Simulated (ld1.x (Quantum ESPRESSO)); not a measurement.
**Building the PAW potential for Rn (Z = 86) (PBE, scalar-relativistic).**

radon (Rn), PAW, made with ld1.x (Quantum ESPRESSO) 7.5 (PBE, scalar-relativistic). Core [Xe] 4f14, reference 5d10 6s2 6p6. Waves: 6s (bound): rcut 1.20, rcutus 1.70 bohr; 6s channel at -0.7 Ry: rcut 1.20, rcutus 1.70 bohr; 6p (bound): rcut 1.70, rcutus 2.35 bohr; 6p channel at 0.1 Ry: rcut 1.70, rcutus 2.35 bohr; 5d (bound): rcut 1.60, rcutus 2.00 bohr; 5d channel at 1.7 Ry: rcut 1.60, rcutus 2.00 bohr; 5f channel at -0.15 Ry: rcut 1.95, rcutus 2.30 bohr. Local part: all-electron potential smoothed inside 1.70 bohr (lloc = -1). Core correction: a·sin(br)/r model core inside 1.45 bohr. Augmentation charge: BESSEL, radius 1.30 bohr.

All-electron outer shells of the reference configuration (PBE, scalar-relativistic, ld1.x):

```tsv
shell	level (eV)	outermost node (bohr)	outermost maximum (bohr)
5s	-201.65	0.42	0.72
5p	-127.78	0.45	0.81
5d	-46.27	0.48	0.94
6s	-21.88	0.90	1.64
6p	-7.71	1.04	2.06
```

What the tests gave:

| Quantity | Value |
| --- | --- |
| Cutoffs needed | 35 Ry and 55 Ry (the cutoffs (Ry, on a coarse ladder) from which the occupation-weighted sum of valence levels, in a spherical-Bessel basis at the reference potential, stays within 10 and 1 mRy of its value at 400 Ry) |
| Ghost test | ghost state, extra bound levels that the all-electron valence spectrum of the same l lacks: s at -48.1 eV; a true bound ghost makes a file unfit for plane-wave use (spherical-Bessel basis up to 400 Ry, 20 bohr box) |
| Largest excitation error | +239 meV (all-electron minus pseudo) for 5d9 6s2 6p6, out of 7 test configurations |
| Lowest eigenvalue of the overlap operator | 0.42 (p channel) |

Generation and tests took about 4.9 s on one core of a shared server CPU.
